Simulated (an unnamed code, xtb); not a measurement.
One start relaxed at several levels (xtb for GFN2-xTB, else the unnamed code in def2-TZVP with def2 ECPs; the unnamed code runs unrestricted): Mo(O)2(OH), ligands placed rigidly round Mo1: trigonal planar.

```xyz
5

Mo    -0.4703     0.2897    -0.0591
O     -0.5567     1.4939    -1.1644
O     -1.7734    -0.0682     0.8650
O      0.9935    -0.6020     0.1320
H      1.8068    -1.1134     0.2264
```
Charge 0, spin multiplicity 2.

Saddle points are followed down their imaginary modes. Bonds are judged by distance (1.2 times the sum of covalent radii, 1.32 for bridging hydrogen, 1.5 where pieces are held stiffly; atoms across a flat four-ring of two O, N, S or halogen bridges, and doubly bridged s-block atoms, are not joined).

The multiplicity alone is fixed; the levels may sit in different spatial states.

With PBE and PBE0 the first stationary point is already pyramidal at Mo. Its imaginary mode twists the OH group about the Mo–O bond, so the lowering listed belongs to that twist and is not the planar-to-pyramidal energy. GFN2-xTB keeps the linear Mo–O–H of the start.

```
level            first stationary point  lowering from it (kcal/mol)                                final structure  point group  Mo–O bonds (Å)  O–H bonds (Å)  lowest mode (cm⁻¹)  rough cost (core-s, shared machine)
--------  -----------------------------  ---------------------------  ---------------------------------------------  -----------  --------------  -------------  ------------------  -----------------------------------
GFN2-xTB                        minimum                          0.0                    same bonds, trigonal planar          C2v  1.637 to 1.725          0.964                 176                                    -
PBE       first-order saddle, 243i cm⁻¹                          0.8  same bonds, pyramidal, angles summing to 346°           C1  1.702 to 1.889          0.971                 148                                  300
PBE0      first-order saddle, 240i cm⁻¹                          0.6  same bonds, pyramidal, angles summing to 348°           C1  1.680 to 1.871          0.959                 139                                  500
```

Spin–orbit coupling is left out, which matters for heavy atoms. The multiplicity was held at 2; other spin states were not compared, and one may lie lower.
GFN2-xTB: This xTB method has no spin polarisation; the multiplicity only sets the occupations.
PBE: At the end point <S²> = 0.75.
PBE0: At the end point <S²> = 0.76.
